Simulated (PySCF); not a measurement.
Isomers of C4H6F4Si, mass 158.017 u with the commonest isotopes. The calculation used wB97X-D/def2-SVPD in PySCF (dipole) on a GFN2-xTB geometry, gas phase. One conformer each, none proved a minimum here; rigid rotors.

Question: Order these by out-of-plane moment Σ m c² = (Ia + Ib − Ic)/2, smallest first.
A. `[F:1][CH2:2][C:3]([F:4])([F:5])[Si@@H:6]1[CH2:7][C@H:8]1[F:9]` with F1–C2–C3–F4 110°, C2–C3–Si6–C7 -88°
B. `[F:1][CH2:2][Si:3]1([C:4]([F:5])([F:6])[F:7])[CH2:8][CH2:9]1` with F1–C2–Si3–C4 180°
C. `[CH3:1]/[CH:2]=[C:3](/[CH2:4][F:5])[Si:6]([F:7])([F:8])[F:9]` with C2–C3–C4–F5 0°
D. `[CH3:1]/[CH:2]=[C:3](/[SiH2:4][F:5])[C:6]([F:7])([F:8])[F:9]` with C2–C3–Si4–F5 0°
E. `[CH3:1]/[CH:2]=[C:3](\[SiH2:4][F:5])[C:6]([F:7])([F:8])[F:9]` with C2–C3–Si4–F5 -43°

Answer: D (48.61 u·Å²), E (58.54 u·Å²), C (62.33 u·Å²), B (66.24 u·Å²), A (75.71 u·Å²).

Question: Order these by rotational constant B, largest first.
A. `[F:1][CH2:2][C:3]([F:4])([F:5])[Si@@H:6]1[CH2:7][C@H:8]1[F:9]` with F1–C2–C3–F4 110°, C2–C3–Si6–C7 -88°
B. `[CH3:1]/[CH:2]=[C:3](/[SiH2:4][F:5])[C:6]([F:7])([F:8])[F:9]` with C2–C3–Si4–F5 0°
C. `[CH3:1]/[CH:2]=[C:3](/[CH2:4][F:5])[Si:6]([F:7])([F:8])[F:9]` with C2–C3–C4–F5 0°
D. `[F:1][CH2:2][Si:3]1([C:4]([F:5])([F:6])[F:7])[CH2:8][CH2:9]1` with F1–C2–Si3–C4 180°

Answer: B (1040 MHz), C (1000 MHz), D (973.9 MHz), A (842.1 MHz).

Question: Order these by rotational constant A, largest first.
A. `[F:1][CH2:2][C:3]([F:4])([F:5])[Si@@H:6]1[CH2:7][C@H:8]1[F:9]` with F1–C2–C3–F4 110°, C2–C3–Si6–C7 -88°
B. `[CH3:1]/[CH:2]=[C:3](/[SiH2:4][F:5])[C:6]([F:7])([F:8])[F:9]` with C2–C3–Si4–F5 0°
C. `[CH3:1]/[CH:2]=[C:3](/[CH2:4][F:5])[Si:6]([F:7])([F:8])[F:9]` with C2–C3–C4–F5 0°

Answer: A (2216 MHz), B (1824 MHz), C (1716 MHz).

| SMILES | point group | Ia (u·Å²) | Ib (u·Å²) | Ic (u·Å²) | κ | μa (D) | μb (D) | μc (D) |
| --- | --- | --- | --- | --- | --- | --- | --- | --- |
| C/C=C(/[SiH2]F)C(F)(F)F | Cs | 277.08 | 485.82 | 665.68 | -0.47 | 0.13 | 1.51 | 0.00 |
| C/C=C(/CF)[Si](F)(F)F | Cs | 294.51 | 505.35 | 675.20 | -0.48 | 1.58 | 1.32 | 0.00 |
| FCC(F)(F)[Si@@H]1C[C@H]1F | C1 | 228.03 | 600.12 | 676.74 | -0.87 | 1.90 | 1.01 | 1.12 |
| C/C=C(\[SiH2]F)C(F)(F)F | C1 | 273.75 | 499.58 | 656.24 | -0.55 | 1.36 | 1.77 | 0.95 |
| FC[Si]1(C(F)(F)F)CC1 | Cs | 275.15 | 518.95 | 661.62 | -0.61 | 1.11 | 0.20 | 0.00 |

Cost: 5 timed runs behind this (TDDFT wB97X-D/def2-SVPD; inputs of 15 atoms) took 1.8 to 1.9 min of wall time each (median 1.9 min), on one thread (processor not recorded).
